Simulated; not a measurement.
Exchange energies: the exact (Fock) value of the Kohn-Sham orbitals and density-functional approximations, in hartree. Species: Mg+ [Ne] 3s1; As3+ [Ar] 3d10 4s2; Am [Rn] 5f7 7s2; At2+ [Hg] 6p3. Method: non-relativistic Kohn-Sham, PBE, spin-polarised, spherical densities, point nucleus; computed with a radial shooting solver on a logarithmic mesh with Libxc functionals. Every spin shell is full or empty, so the densities are truly spherical. Functionals are evaluated on that one density, not self-consistently.

[
 {"functional": "exact", "Mg+": "-15.8192", "As3+": "-80.4798", "Am": "-454.764", "At2+": "-379.775"},
 {"functional": "LDA", "Mg+": "-14.463", "As3+": "-75.945", "Am": "-438.79", "At2+": "-365.59"},
 {"functional": "B88", "Mg+": "-15.840", "As3+": "-80.652", "Am": "-455.05", "At2+": "-379.89"},
 {"functional": "PBEsol", "Mg+": "-15.245", "As3+": "-78.492", "Am": "-447.17", "At2+": "-372.99"},
 {"functional": "RPBE", "Mg+": "-15.858", "As3+": "-80.494", "Am": "-453.75", "At2+": "-378.79"},
 {"functional": "PW91", "Mg+": "-15.814", "As3+": "-80.612", "Am": "-454.98", "At2+": "-379.82"},
 {"functional": "PW86", "Mg+": "-15.938", "As3+": "-80.679", "Am": "-452.77", "At2+": "-378.10"},
 {"functional": "B86b", "Mg+": "-15.855", "As3+": "-80.661", "Am": "-454.74", "At2+": "-379.63"},
 {"functional": "G96", "Mg+": "-15.849", "As3+": "-80.849", "Am": "-456.94", "At2+": "-381.43"},
 {"functional": "EV93", "Mg+": "-16.110", "As3+": "-80.697", "Am": "-452.28", "At2+": "-377.65"},
 {"functional": "TPSS", "Mg+": "-15.887", "As3+": "-80.537", "Am": "-452.66", "At2+": "-377.98"},
 {"functional": "revTPSS", "Mg+": "-15.791", "As3+": "-79.954", "Am": "-450.74", "At2+": "-376.26"},
 {"functional": "TASK", "Mg+": "-15.386", "As3+": "-78.508", "Am": "-446.98", "At2+": "-372.97"}
]

Time and hardware: 4 timed runs behind this took 0.21 to 0.53 s of wall time each, on one thread (processor not recorded).
